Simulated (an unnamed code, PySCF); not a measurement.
PySCF was given this input:
```python
from pyscf import gto, scf, dft

mol = gto.M(
    atom='''
C     1.85016036    0.15275445   -1.53830907
C     1.18570532   -0.66137426   -0.43372708
C     2.17912250   -1.01257269    0.66435086
N     0.00239877    0.07577336    0.07168549
Si    0.07996878    1.20466011    1.30283793
C    -1.25109522   -0.29151950   -0.62876994
C    -1.90047098   -1.46938359    0.08974404
C    -2.22240120    0.87240290   -0.75807994
H     1.14475133    0.39315141   -2.32937202
H     2.66688671   -0.41529485   -1.97393857
H     2.25047107    1.08112412   -1.13669582
H     0.80402941   -1.59490161   -0.85620360
H     1.67101491   -1.43339755    1.52932948
H     2.87244641   -1.76064114    0.28815019
H     2.76665916   -0.14945785    0.96814951
H    -1.10762842    1.94874958    1.66226122
H     1.33828527    1.41594549    1.98548576
H    -0.95651973   -0.60103741   -1.63566481
H    -1.21569363   -2.30920528    0.17205928
H    -2.21202995   -1.17696478    1.09009438
H    -2.77587919   -1.79950592   -0.46169301
H    -2.72451172    1.08418402    0.18309408
H    -2.98948585    0.61312260   -1.48352182
H    -1.71527500    1.76663014   -1.11431718
''',
    basis='sto-3g',
    charge=1,
    verbose=4,
)

mf = dft.RKS(mol)
mf.xc = 'revpbe'
mf.grids.atom_grid = (99, 590)
mf.grids.prune = None
mf.kernel()
```

Give the equivalent unnamed-code input.

Several could match; the one computed here: 
Unnamed-code input:
```yaml
crystal:
  periodic: [false, false, false]
  atoms:
    - {symbol: C, position_ang: [1.85016036, 0.15275445, -1.53830907]}
    - {symbol: C, position_ang: [1.18570532, -0.66137426, -0.43372708]}
    - {symbol: C, position_ang: [2.17912250, -1.01257269, 0.66435086]}
    - {symbol: N, position_ang: [0.00239877, 0.07577336, 0.07168549]}
    - {symbol: Si, position_ang: [0.07996878, 1.20466011, 1.30283793]}
    - {symbol: C, position_ang: [-1.25109522, -0.29151950, -0.62876994]}
    - {symbol: C, position_ang: [-1.90047098, -1.46938359, 0.08974404]}
    - {symbol: C, position_ang: [-2.22240120, 0.87240290, -0.75807994]}
    - {symbol: H, position_ang: [1.14475133, 0.39315141, -2.32937202]}
    - {symbol: H, position_ang: [2.66688671, -0.41529485, -1.97393857]}
    - {symbol: H, position_ang: [2.25047107, 1.08112412, -1.13669582]}
    - {symbol: H, position_ang: [0.80402941, -1.59490161, -0.85620360]}
    - {symbol: H, position_ang: [1.67101491, -1.43339755, 1.52932948]}
    - {symbol: H, position_ang: [2.87244641, -1.76064114, 0.28815019]}
    - {symbol: H, position_ang: [2.76665916, -0.14945785, 0.96814951]}
    - {symbol: H, position_ang: [-1.10762842, 1.94874958, 1.66226122]}
    - {symbol: H, position_ang: [1.33828527, 1.41594549, 1.98548576]}
    - {symbol: H, position_ang: [-0.95651973, -0.60103741, -1.63566481]}
    - {symbol: H, position_ang: [-1.21569363, -2.30920528, 0.17205928]}
    - {symbol: H, position_ang: [-2.21202995, -1.17696478, 1.09009438]}
    - {symbol: H, position_ang: [-2.77587919, -1.79950592, -0.46169301]}
    - {symbol: H, position_ang: [-2.72451172, 1.08418402, 0.18309408]}
    - {symbol: H, position_ang: [-2.98948585, 0.61312260, -1.48352182]}
    - {symbol: H, position_ang: [-1.71527500, 1.76663014, -1.11431718]}
basis:
  gaussian:
    orbitals: STO-3G
hamiltonian:
  xc: revpbe
total_charge: 1
accuracy: high
```

Both were run: PySCF gave -575.311425 Eh and the unnamed code -575.311425 Eh, 0.000 mEh apart.
